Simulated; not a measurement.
H-ended Si nanodots with B on the central site: computed trends

4 gas-phase species were relaxed and their properties computed with PBE-D3(BJ)/def2-SVP. The same level gave the geometry.

Orbital energies are measured against the vacuum level. The electron affinity is E(N) − E(N + 1) at the parent's geometry.

A: BSi16H36 nanodot (central Si replaced) (53 atoms, charge 0, multiplicity 2)
B: BSi28H36 nanodot (central Si replaced) (65 atoms, charge 0, multiplicity 2)
C: BSi34H36 nanodot (central Si replaced) (71 atoms, charge 0, multiplicity 2)
D: BSi58H60 nanodot (central Si replaced) (119 atoms, charge 0, multiplicity 2)

```json
[
 {"species": "A", "highest occupied spin orbital (eV)": "-5.86", "vertical electron affinity (Delta-SCF) (eV)": "3.75", "dipole moment (D)": "1.40"},
 {"species": "B", "highest occupied spin orbital (eV)": "-5.81", "vertical electron affinity (Delta-SCF) (eV)": "4.10", "dipole moment (D)": "0.19"},
 {"species": "C", "highest occupied spin orbital (eV)": "-5.73", "vertical electron affinity (Delta-SCF) (eV)": "4.11", "dipole moment (D)": "0.08"},
 {"species": "D", "highest occupied spin orbital (eV)": "-5.68", "vertical electron affinity (Delta-SCF) (eV)": "4.42", "dipole moment (D)": "0.66"}
]
```

The highest occupied spin orbital runs from -5.86 eV (A) to -5.68 eV (D), a spread of 0.18 eV. The vertical electron affinity (Delta-SCF) runs from 3.75 eV (A) to 4.42 eV (D), a spread of 0.67 eV. The dipole moment runs from 0.08 D (C) to 1.40 D (A), a spread of 1.32 D.

Limits: lone species in the gas phase, one start for each with no search for lower structures at the DFT level, no frequency check at the DFT level, no zero-point, thermal or spin–orbit terms unless named. Members left out of the table because their bonds changed, their electronic state was unstable or doubtful, or their runs didn't finish: 1.

Codes: unnamed code.
